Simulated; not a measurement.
Relaxation of [Hf(OH)4]+ (multiplicity 2). Method: PBE0/def2-TZVP with def2 ECPs, unrestricted as run.

Input:
```yaml
crystal:
  periodic: [false, false, false]
  atoms:
    - { symbol: Hf, position_ang: [0.0093, -0.2054, -0.0444] }
    - { symbol: O, position_ang: [1.5356, -0.461, -1.1228] }
    - { symbol: H, position_ang: [2.1901, 0.3014, -1.1481] }
    - { symbol: O, position_ang: [0.4403, 0.0112, 1.7635] }
    - { symbol: H, position_ang: [0.3209, 0.9652, 2.0537] }
    - { symbol: O, position_ang: [-0.6307, 1.4169, -0.5961] }
    - { symbol: H, position_ang: [-1.0736, 1.379, -1.4263] }
    - { symbol: O, position_ang: [-1.2786, -1.4939, -0.1504] }
    - { symbol: H, position_ang: [-1.5133, -1.9134, 0.6709] }
basis:
  gaussian: { orbitals: def2-TZVP }
hamiltonian:
  xc: pbe0
total_charge: 1
magnetization:
  spin_polarized: true
  initial_magnetization: 1
relax:
  f_tol: 0.004
  max_steps: 150
  escape_saddle: false
```

Output:

```
[...]
these checks for a lower state are left out or cut short: starts, cluster_reference, orbital_swaps, neighbouring_geometries, increment
integrals: 0.10 GiB planned
1173 factors; their error is unknown
mean field: 1.16 GiB planned
mean field evaluation 128: about -9551.8130 eV, gradient 2.2e-1 eV
mean field -9551.81310191 eV, -351.0226570438 hartree, gradient 2.7e-5 eV, S^2 0.766459; 0 other end points of the search recorded, 0 dependent functions left out
the calculation of the forces begins
reference -9551.81313406 eV, -351.0226582252 hartree; 24, 23 occupied and 164, 165 virtual orbitals, 1173 factors
relax step   8: F+E_penalty+E_count = -9551.81310191 eV  Δ(F+E_penalty+E_count) = -3.348e-2 eV  max|allowed force component| = 7.165e-1 eV/Å  Δτ_max = 0.1346 Å  (52 SCF iters, accepted)
these checks for a lower state are left out or cut short: starts, cluster_reference, orbital_swaps, neighbouring_geometries, increment
integrals: 0.10 GiB planned
1173 factors; their error is unknown
mean field: 1.16 GiB planned
mean field -9551.83600220 eV, -351.0234986138 hartree, gradient 2.2e-5 eV, S^2 0.766532; 0 other end points of the search recorded, 0 dependent functions left out
the calculation of the forces begins
reference -9551.83603425 eV, -351.0234997917 hartree; 24, 23 occupied and 164, 165 virtual orbitals, 1173 factors
relax step   9: F+E_penalty+E_count = -9551.83600220 eV  Δ(F+E_penalty+E_count) = -2.290e-2 eV  max|allowed force component| = 2.934e-1 eV/Å  Δτ_max = 0.0327 Å  (48 SCF iters, accepted)
these checks for a lower state are left out or cut short: starts, cluster_reference, orbital_swaps, neighbouring_geometries, increment
integrals: 0.10 GiB planned
1173 factors; their error is unknown
mean field: 1.16 GiB planned
mean field -9551.84959599 eV, -351.0239981764 hartree, gradient 6.1e-5 eV, S^2 0.766546; 0 other end points of the search recorded, 0 dependent functions left out
the calculation of the forces begins
reference -9551.84962808 eV, -351.0239993557 hartree; 24, 23 occupied and 164, 165 virtual orbitals, 1173 factors
relax step  10: F+E_penalty+E_count = -9551.84959599 eV  Δ(F+E_penalty+E_count) = -1.359e-2 eV  max|allowed force component| = 2.435e-1 eV/Å  Δτ_max = 0.0509 Å  (45 SCF iters, accepted)
these checks for a lower state are left out or cut short: starts, cluster_reference, orbital_swaps, neighbouring_geometries, increment
integrals: 0.10 GiB planned
1173 factors; their error is unknown
mean field: 1.16 GiB planned
mean field -9551.85321851 eV, -351.0241313015 hartree, gradient 6.4e-5 eV, S^2 0.766750; 0 other end points of the search recorded, 0 dependent functions left out
the calculation of the forces begins
reference -9551.85325057 eV, -351.0241324797 hartree; 24, 23 occupied and 164, 165 virtual orbitals, 1173 factors
relax step  11: F+E_penalty+E_count = -9551.85321851 eV  Δ(F+E_penalty+E_count) = -3.623e-3 eV  max|allowed force component| = 2.896e-1 eV/Å  Δτ_max = 0.0397 Å  (45 SCF iters, accepted)
these checks for a lower state are left out or cut short: starts, cluster_reference, orbital_swaps, neighbouring_geometries, increment
integrals: 0.10 GiB planned
1173 factors; their error is unknown
mean field: 1.16 GiB planned
mean field evaluation 160: about -9551.8573 eV, gradient 2.2e-5 eV
mean field -9551.85725873 eV, -351.0242797769 hartree, gradient 2.2e-5 eV, S^2 0.766508; 0 other end points of the search recorded, 0 dependent functions left out
the calculation of the forces begins
reference -9551.85729085 eV, -351.0242809571 hartree; 24, 23 occupied and 164, 165 virtual orbitals, 1173 factors
relax step  12: F+E_penalty+E_count = -9551.85725873 eV  Δ(F+E_penalty+E_count) = -4.040e-3 eV  max|allowed force component| = 2.083e-1 eV/Å  Δτ_max = 0.0504 Å  (46 SCF iters, accepted)
these checks for a lower state are left out or cut short: starts, cluster_reference, orbital_swaps, neighbouring_geometries, increment
integrals: 0.10 GiB planned
1173 factors; their error is unknown
mean field: 1.16 GiB planned
mean field -9551.85672039 eV, -351.0242599932 hartree, gradient 1.3e-5 eV, S^2 0.766446; 0 other end points of the search recorded, 0 dependent functions left out
the calculation of the forces begins
reference -9551.85675247 eV, -351.0242611722 hartree; 24, 23 occupied and 164, 165 virtual orbitals, 1173 factors
relax step  13: F+E_penalty+E_count = -9551.85672039 eV  Δ(F+E_penalty+E_count) = +5.383e-4 eV  max|allowed force component| = 2.082e-1 eV/Å  Δτ_max = 0.0375 Å  (45 SCF iters, rejected (line search))
these checks for a lower state are left out or cut short: starts, cluster_reference, orbital_swaps, neighbouring_geometries, increment
integrals: 0.10 GiB planned
1173 factors; their error is unknown
mean field: 1.16 GiB planned
mean field -9551.85863907 eV, -351.0243305035 hartree, gradient 2.3e-5 eV, S^2 0.766601; 0 other end points of the search recorded, 0 dependent functions left out
the calculation of the forces begins
reference -9551.85867116 eV, -351.0243316829 hartree; 24, 23 occupied and 164, 165 virtual orbitals, 1173 factors
relax step  14: F+E_penalty+E_count = -9551.85863907 eV  Δ(F+E_penalty+E_count) = -1.380e-3 eV  max|allowed force component| = 1.534e-2 eV/Å  Δτ_max = 0.0179 Å  (45 SCF iters, accepted)
these checks for a lower state are left out or cut short: starts, cluster_reference, orbital_swaps, neighbouring_geometries, increment
integrals: 0.10 GiB planned
1173 factors; their error is unknown
mean field: 1.16 GiB planned
mean field -9551.85866708 eV, -351.0243315330 hartree, gradient 1.7e-5 eV, S^2 0.766639; 0 other end points of the search recorded, 0 dependent functions left out
the calculation of the forces begins
reference -9551.85869918 eV, -351.0243327124 hartree; 24, 23 occupied and 164, 165 virtual orbitals, 1173 factors
relax step  15: F+E_penalty+E_count = -9551.85866708 eV  Δ(F+E_penalty+E_count) = -2.801e-5 eV  max|allowed force component| = 2.268e-2 eV/Å  Δτ_max = 0.0061 Å  (45 SCF iters, accepted)
these checks for a lower state are left out or cut short: starts, cluster_reference, orbital_swaps, neighbouring_geometries, increment
integrals: 0.10 GiB planned
1173 factors; their error is unknown
mean field: 1.16 GiB planned
mean field -9551.85867658 eV, -351.0243318821 hartree, gradient 1.4e-5 eV, S^2 0.766636; 0 other end points of the search recorded, 0 dependent functions left out
the calculation of the forces begins
reference -9551.85870868 eV, -351.0243330616 hartree; 24, 23 occupied and 164, 165 virtual orbitals, 1173 factors
relax step  16: F+E_penalty+E_count = -9551.85867658 eV  Δ(F+E_penalty+E_count) = -9.500e-6 eV  max|allowed force component| = 7.283e-3 eV/Å  Δτ_max = 0.0013 Å  (45 SCF iters, accepted)
these checks for a lower state are left out or cut short: starts, cluster_reference, orbital_swaps, neighbouring_geometries, increment
integrals: 0.10 GiB planned
1173 factors; their error is unknown
mean field: 1.16 GiB planned
mean field evaluation 192: about -9551.8587 eV, gradient 1.8e-4 eV
mean field -9551.85867915 eV, -351.0243319763 hartree, gradient 2.7e-5 eV, S^2 0.766633; 0 other end points of the search recorded, 0 dependent functions left out
the calculation of the forces begins
reference -9551.85871124 eV, -351.0243331557 hartree; 24, 23 occupied and 164, 165 virtual orbitals, 1173 factors
relax step  17: F+E_penalty+E_count = -9551.85867915 eV  Δ(F+E_penalty+E_count) = -2.563e-6 eV  max|allowed force component| = 5.099e-4 eV/Å  Δτ_max = 0.0010 Å  (36 SCF iters, accepted)
integrals: 0.10 GiB planned
1173 factors; their error is unknown
mean field: 1.16 GiB planned
mean field -9551.85867915 eV, -351.0243319763 hartree, gradient 2.9e-5 eV, S^2 0.766633; 3 other end points of the search recorded, 0 dependent functions left out
the calculation of the forces begins
reference -9551.85871124 eV, -351.0243331557 hartree; 24, 23 occupied and 164, 165 virtual orbitals, 1173 factors
Total energy: -9551.85871124 eV, -351.0243331557 hartree
Atom 0 at    -0.101688    -0.151219     0.282695 Å, force    -0.000033    -0.000009     0.000310 eV/Å
Atom 1 at     1.271084    -0.160280    -1.215089 Å, force     0.000504     0.000282    -0.000510 eV/Å
Atom 2 at     2.038159     0.379380    -1.456042 Å, force    -0.000092    -0.000202     0.000100 eV/Å
Atom 3 at     0.464349     0.484564     1.959698 Å, force    -0.000173    -0.000098    -0.000167 eV/Å
Atom 4 at     0.663159     0.715061     2.867401 Å, force    -0.000020    -0.000041    -0.000128 eV/Å
Atom 5 at    -0.464512     1.359829    -1.026248 Å, force    -0.000268    -0.000048     0.000227 eV/Å
Atom 6 at    -0.822333     1.429182    -1.923380 Å, force     0.000184    -0.000053    -0.000030 eV/Å
Atom 7 at    -1.243518    -1.643606     0.205932 Å, force    -0.000185     0.000281     0.000171 eV/Å
Atom 8 at    -1.804700    -2.412911     0.305033 Å, force     0.000083    -0.000111     0.000027 eV/Å
Dipole moment:     0.065369     0.097543    -0.182140 e Å
```

Vibrations at the relaxed geometry, end of the output:

```
Atom 0 at    -0.101688    -0.151219     0.282695 Å, force    -0.000098     0.000016     0.000307 eV/Å
Atom 1 at     1.271084    -0.160280    -1.215089 Å, force     0.000525     0.000296    -0.000531 eV/Å
Atom 2 at     2.038159     0.379380    -1.456042 Å, force    -0.000092    -0.000199     0.000090 eV/Å
Atom 3 at     0.464349     0.484564     1.959698 Å, force    -0.000247    -0.000223    -0.000216 eV/Å
Atom 4 at     0.663159     0.715061     2.867401 Å, force    -0.000023    -0.000036    -0.000133 eV/Å
Atom 5 at    -0.464512     1.359829    -1.026248 Å, force    -0.000208    -0.000007     0.000181 eV/Å
Atom 6 at    -0.822333     1.429182    -1.923380 Å, force     0.000172    -0.000041    -0.000032 eV/Å
Atom 7 at    -1.243518    -1.643606     0.205932 Å, force    -0.000113     0.000313     0.000306 eV/Å
Atom 8 at    -1.804699    -2.412911     0.305033 Å, force     0.000083    -0.000120     0.000027 eV/Å
Dipole moment:     0.065370     0.097542    -0.182140 e Å
Vibrations: 84.92 135.46 138.13 160.46 205.23 312.03 323.76 398.65 433.92 452.33 475.00 483.38 533.38 595.69 636.92 755.55 773.93 3797.07 3810.80 3936.50 3943.17 cm⁻¹, zero-point energy 1.387773 eV
```

Outcome: it keeps its four Hf–O and four O–H bonds (Hf1–H3, Hf1–H5, Hf1–H7 and Hf1–H9 fall within the distance cutoff in the rough start, but are only contacts to hydroxyl hydrogens and lengthen as the Hf–O–H angles open), and the centre is four-coordinate with largest angles of 119° and 117°; minimum. Spin–orbit coupling is left out, which matters for heavy atoms. No other multiplicity that converged ends lower. <S²> = 0.77. Bonds are judged by distance (1.2 times the sum of covalent radii, 1.32 for bridging hydrogen, 1.5 where pieces are held stiffly; atoms across a flat four-ring of two O, N, S or halogen bridges, and doubly bridged s-block atoms, are not joined). Atom labels in these lines count from 1, the log counts from 0.
